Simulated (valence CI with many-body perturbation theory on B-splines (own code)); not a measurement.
## Pa¹⁹⁺: calculated level list

Computed by configuration interaction combined with many-body perturbation theory (CI+MBPT): four valence electrons over a frozen Dirac-Fock core [Xe] 4f14, radial functions for each j: 9 s, 9 p, 10 d, 8 f, 5 g, 3 h, 1 i, with the one-electron correlation potential Σ1 (screened to all orders), the two-electron term Σ2, the three-electron term Σ3, Breit, model QED; selected single and double excitations, second order for the rest (own B-spline code, finite nucleus).

No measured levels were compared; by estimate terms of the open shell hold to 2 to 4 % of their energy, and close levels can change places. Only levels of the ground parity were solved; by the run's estimate the other parity begins above the list, which can be wrong where configurations are misplaced.

Levels 1 to 34 of 34, with energies above the lowest level, (5d3/2^4) J=0. "Leading %" is the weight of the configuration and term that name the level; weights of strongly mixed levels are sums over their largest components and can fall short. In the jj column 3d3/2^4 stands for four electrons in 3d with j = 3/2. Lifetimes count E1, E2, E3, M1 and M2 decay at the calculated energies, and are blank where another channel may lead or the interval is too uncertain; long ones can be off by a factor of two.

```tsv
No.	Configuration	Term	J	E (cm⁻¹)	Leading %	g	Lifetime	Leading jj
1	5d⁴	³P	0	0	57			5d3/2^4 (97 %)
2	5d⁴	⁵D	1	59243	63	1.499	179 μs	5d3/2^3 5d5/2 (97 %)
3	5d⁴	³F	4	81255	29	1.085		5d3/2^3 5d5/2 (97 %)
4	5d⁴	⁵D	2	81303	47	1.267	4.12 ms	5d3/2^3 5d5/2 (86 %)
5	5d⁴	³F	3	87813	28	1.168	137 ms	5d3/2^3 5d5/2 (90 %)
6	5d⁴	⁵D	0	134730	63		57.4 μs	5d3/2^2 5d5/2^2 (96 %)
7	5d⁴	⁵D	2	137740	41	1.203	90.5 μs	5d3/2^2 5d5/2^2 (88 %)
8	5d⁴	³H	4	139970	40	1.159	172 μs	5d3/2^2 5d5/2^2 (96 %)
9	5d⁴	⁵D	3	142100	47	1.148	167 μs	5d3/2^2 5d5/2^2 (88 %)
10	5d⁴	³H	5	150650	68	1.085	312 μs	5d3/2^2 5d5/2^2 (100 %)
11	5d⁴	³P	1	155580	45	1.127	139 μs	5d3/2^2 5d5/2^2 (94 %)
12	5d⁴	³H	6	156880	50	1.082	281 ms	5d3/2^2 5d5/2^2 (99 %)
13	5d⁴	³F	3	163310	44	1.096		5d3/2^2 5d5/2^2 (95 %)
14	5d⁴	³G	4	164170	57	1.034	693 μs	5d3/2^2 5d5/2^2 (97 %)
15	5d⁴	³D	2	165650	33	1.095	501 μs	5d3/2^2 5d5/2^2 (96 %)
16	5d⁴	³F	2	186490	47	0.998	94.5 μs	5d3/2^2 5d5/2^2 (94 %)
17	5d⁴	³F	4	192340	64	1.214	280 μs	5d3/2^2 5d5/2^2 (87 %)
18	5d⁴	³P	2	211220	38	1.175	903 μs	5d3/2^2 5d5/2^2 (88 %)
19	5d⁴	⁵D	4	218150	28	1.138	68.8 μs	5d3/2 5d5/2^3 (86 %)
20	5d⁴	³F	3	218630	45	1.175	58.6 μs	5d3/2 5d5/2^3 (95 %)
21	5d⁴	³D	1	226780	56	0.937	45.0 μs	5d3/2 5d5/2^3 (95 %)
22	5d⁴	³G	5	228800	68	1.145	122 μs	5d3/2 5d5/2^3 (99 %)
23	5d⁴	³P	0	230520	63		137 μs	5d3/2^2 5d5/2^2 (58 %)
24	5d⁴	¹I	6	231190	50	1.082	138 μs	5d3/2 5d5/2^3 (99 %)
25	5d⁴	³F	2	241730	49	1.057	67.8 μs	5d3/2 5d5/2^3 (90 %)
26	5d⁴	³D	3	245280	35	1.092	93.8 μs	5d3/2 5d5/2^3 (97 %)
27	5d⁴	¹S	0	261700	76		139 μs	5d3/2 5d5/2^3 (51 %)
28	5d⁴	³P	1	267260	91	1.433	74.4 μs	5d3/2 5d5/2^3 (97 %)
29	5d⁴	³F	3	267640	66	1.063	114 μs	5d3/2 5d5/2^3 (99 %)
30	5d⁴	¹G	4	271050	70	1.047	83.4 μs	5d3/2 5d5/2^3 (95 %)
31	5d⁴	¹D	2	275980	64	1.122	98.5 μs	5d3/2 5d5/2^3 (80 %)
32	5d⁴	³F	4	308630	48	1.163	41.7 μs	5d5/2^4 (96 %)
33	5d⁴	¹D	2	326100	41	1.073	40.5 μs	5d5/2^4 (86 %)
34	5d⁴	¹S	0	368910	53		29.3 μs	5d5/2^4 (86 %)
```

The ionisation energy to 5d³ ⁴F3/2 of the next ion comes out as 461.51 eV (NIST: 460 ± 4 eV (theoretical)). All 34 levels together are meant to be complete up to 383680 cm⁻¹.

The calculation behind this needed 2.7 min of wall time on one thread of Arm Neoverse V1. The host was shared, so the time is rough.
